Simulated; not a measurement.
Consider the atomization: `[CH3][GeH]([F])[N]=C=O` → 2 C• + F• + Ge• + 4 H• + N• + O•.

Calculated with an electronic-structure code (gas phase, PBE0-D4/def2-TZVP geometries, no zero-point term in ΔE). CBS: MP2 limit from def2 TZ/QZ plus the TZ coupled-cluster correction, frozen cores. This one scheme is used for every species, atoms too. DFT in def2-TZVPP. B3LYP here is the variant with VWN-RPA as its local correlation; programs differ in this. Open shells (•) are unrestricted, without spin–orbit coupling. Spin–orbit coupling would lower the free atoms: a little for C, F, O; clearly for Ge. For Ge outer-core shells are correlated without core-valence functions, so the limit isn't a true one: a few kJ/mol of doubt a bond, and 10 to 20 or more in all where bonds break to atoms. Scalar relativity is left out up to krypton. Each species was taken in one conformer, which may not be the lowest.

(1) What is ΔE at CCSD(T)/CBS? (An estimate is asked.)

(2) What do these levels give: BLYP-D4, B3LYP-D4, ωB97X-V, PBE, CAM-B3LYP, SCS-MP2/def2-QZVPP? (Best estimate.)

Largest T1 diagnostic among the species: 0.014.

Results:

(1) The calculation gave: +42.30 eV.

(2) The calculation gave: BLYP-D4 42.68, B3LYP-D4 42.28, ωB97X-V 42.54, PBE 43.60, CAM-B3LYP 42.34, SCS-MP2/def2-QZVPP 42.84 eV.

Leaving LDA and LC-ωPBE aside and taking each functional with its dispersion term where it has one, the values, not all of them listed here, spread over 3.40 eV, from BHLYP-D4 to PBE-D4. LDA lies +5.90 eV from PBE without D4, its usual overbinding. In def2-TZVPP, CCSD(T) changes the Hartree–Fock value by +12.03 eV (the triples alone add +0.91 eV) and MP2 changes it by +13.42 eV; breaking electron pairs costs correlation energy, which Hartree–Fock lacks. From BLYP to BHLYP (50 % exact exchange), in def2-TZVPP and without D4, ΔE moves by −2.08 eV: exact exchange takes away binding that semilocal exchange gives to molecules.

For atomizations the MP2-based limit and the directly extrapolated one differ by several kJ/mol either way, and by 10 to 25 for some Ge, Se and Sn compounds, so smaller differences from it don't rank the levels.

Wall times of runs on species here (10 atoms): BLYP-D4/def2-TZVPP single point, 2.1 s; PBE0-D4/def2-TZVPP single point, 3.5 s; B3LYP-D4/def2-TZVPP single point, 5.5 s; wB97X-V/def2-TZVPP single point, 9 s; PBE0-D4/def2-TZVP relaxation, 2.7 min; CCSD(T)/def2-TZVPP single point, 6.2 min. They ran on 4 threads of Arm Neoverse V2. The hosts were shared, and the program was a development build.
